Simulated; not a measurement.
Cf4+, 94 electrons, occupied as [Rn] 5f8. Method: scalar-relativistic Kohn-Sham, SCAN, spin-polarised, spherical densities, finite nucleus; open shells are filled with parallel spins first (spin-orbit coupling, left out, can overturn this in heavy ions); meta-GGA in the generalised Kohn-Sham scheme; Fermi nuclear charge, rms radius 5.84 fm (estimated from 0.836 A^(1/3) + 0.57 fm); computed with a radial shooting solver on a logarithmic mesh with Libxc functionals.

Normalised radial functions P(r) = r R(r), r in bohr:

r,5d down,6s up,6p down
0.001895,0.0002,0.1184,0.0080
0.002527,0.0004,0.1327,0.0125
0.003398,0.0009,0.1438,0.0197
0.004532,0.0020,0.1474,0.0302
0.006093,0.0043,0.1383,0.0461
0.008126,0.0089,0.1108,0.0679
0.01084,0.0183,0.0595,0.0967
0.01457,0.0374,-0.0192,0.1319
0.01944,0.0724,-0.1113,0.1647
0.02613,0.1356,-0.1935,0.1819
0.03485,0.2331,-0.2143,0.1593
0.04648,0.3639,-0.1294,0.0753
0.0625,0.4977,0.0692,-0.0726
0.08336,0.5385,0.2655,-0.2144
0.1121,0.3609,0.2689,-0.2315
0.1495,-0.0763,-0.0227,-0.0357
0.1994,-0.5876,-0.3724,0.2561
0.268,-0.7433,-0.3143,0.3225
0.3575,-0.2252,0.2243,-0.0218
0.4806,0.7149,0.6085,-0.4576
0.6411,1.3065,0.1961,-0.3929
0.8619,1.1759,-0.6586,0.2311
1.15,0.6639,-1.0821,0.8195
1.533,0.2400,-0.8485,0.9399
2.061,0.0531,-0.3835,0.6263
2.749,0.0063,-0.1018,0.2591
3.696,0.0003,-0.0126,0.0581
4.93,0.0000,-0.0007,0.0066

5d down: eigenvalue -172.87 eV, 2 radial nodes at r = 0.143, 0.385 bohr, <r> = 0.769 bohr, 90 % of the charge inside 1.12 bohr. 6s up: eigenvalue -100.72 eV, 5 radial nodes at r = 0.0137, 0.0570, 0.147, 0.322, 0.688 bohr, <r> = 1.27 bohr, 90 % of the charge inside 1.80 bohr. 6p down: eigenvalue -65.095 eV, 4 radial nodes at r = 0.0546, 0.155, 0.353, 0.785 bohr, <r> = 1.56 bohr, 90 % of the charge inside 2.23 bohr.

The calculation behind this needed 0.33 s of wall time on one thread (processor not recorded).
